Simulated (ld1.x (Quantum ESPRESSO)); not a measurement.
**PBE TM dataset for lanthanum, scalar-relativistic all-electron reference.**

lanthanum (La), norm-conserving Troullier–Martins (Kleinman–Bylander form), made with ld1.x (Quantum ESPRESSO) 7.5 (PBE, scalar-relativistic). Core [Kr] 4d10 5s2, reference 4f0 5p6 5d1 6s1.5 6p0 (charge +0.5). Waves: 6s (bound): rc 3.30 bohr; 5p (bound): rc 3.15 bohr; 5d (bound): rc 3.30 bohr; 4f (bound, empty): rc 1.80 bohr. Local part: all-electron potential smoothed inside 1.75 bohr (lloc = -2). Core correction: none.

All-electron outer shells of the reference configuration (PBE, scalar-relativistic, ld1.x):

```
shell  level (eV)  outermost node (bohr)  outermost maximum (bohr)
   4d     -106.64                   0.32                      0.68
   5s      -41.70                   0.77                      1.41
   5p      -25.17                   0.83                      1.58
   4f       -7.12                      –                      0.75
   6s       -5.94                   1.86                      3.69
   5d       -5.69                   0.95                      2.19
   6p       -3.30                   2.19                      4.69
```

Q: Estimate the cutoffs (Ry, on a coarse ladder) from which the occupation-weighted sum of valence levels, in a spherical-Bessel basis at the reference potential, stays within 10 and 1 mRy of its value at 400 Ry.

A: 12 Ry and 18 Ry. The cutoffs count occupied waves only; the empty 4f level needs 100 Ry at the loose tolerance.

Q: What does a ghost test show?

A: Ghost state, extra bound levels that the all-electron valence spectrum of the same l lacks: s at -54.7 eV. A true bound ghost makes a file unfit for plane-wave use.

Q: Tests: 4f0 5p6 5d1 6s2 6p0; 4f0 5p6 5d1 6s1 6p0; 4f0 5p6 5d1 6s0 6p0; 4f1 5p6 5d0 6s1 6p0; 4f0 5p5 5d1 6s2 6p0; 4f1 5p6 5d1 6s0 6p0; 4f0 5p6 5d1 6s1 6p1. Which has the largest error in its energy relative to the reference configuration, and how large is it?

A: 4f1 5p6 5d0 6s1 6p0, with +313 meV (all-electron minus pseudo) on +3.83 eV.

Run time: the run behind this needed 2.1 s on one thread (processor not recorded).
